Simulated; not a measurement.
Task: Cm57+, configuration [Kr] 4d3 (the NIST ground configuration). Method: scalar-relativistic Kohn-Sham, BLYP, spin-polarised, spherical densities, finite nucleus; open shells are filled with parallel spins first (spin-orbit coupling, left out, can overturn this in heavy ions); Fermi nuclear charge, rms radius 5.8153 fm; computed with a radial shooting solver on a logarithmic mesh with Libxc functionals. Some entries of the table are withheld. Estimate them.

orbital  occ.  eigenvalue (eV)  <r^2> (bohr^2)  r(max) (bohr)
1s up       1        -131898.6       0.0002317       0.007511
1s down     1        -131898.5       0.0002317       0.007511
2s up       1        -27651.85        0.003436        0.04518
2s down     1        -27646.92        0.003436        0.04518
2p up       3        -23209.19        0.003141        0.03908
2p down     3        -23204.88        0.003141        0.03907
3s up       1        -9338.372         0.02155         0.1275
3s down     1        -9335.763         0.02154         0.1276
3p up       3        -8106.323         0.02327         0.1310
3p down     3        -8103.411         0.02325         0.1310
3d up       5        -7135.833         0.01924         0.1070
3d down     5        -7131.534         0.01923         0.1070
4s up       1        -4362.649         0.08551         0.2715
4s down     1        -4349.786         0.08553         0.2714
4p up       3        -3911.836         0.09546         0.2869
4p down     3        -3899.136         0.09554         0.2868
4d up       3        -3526.088             (1)         0.2816
4d down     0        -3513.356             (2)         0.2815

Result: 
(1) 4d up <r^2> (bohr^2): 0.09491
(2) 4d down <r^2> (bohr^2): 0.09500

Time and hardware: the run behind this took 0.21 s (wall time) on one thread (processor not recorded).
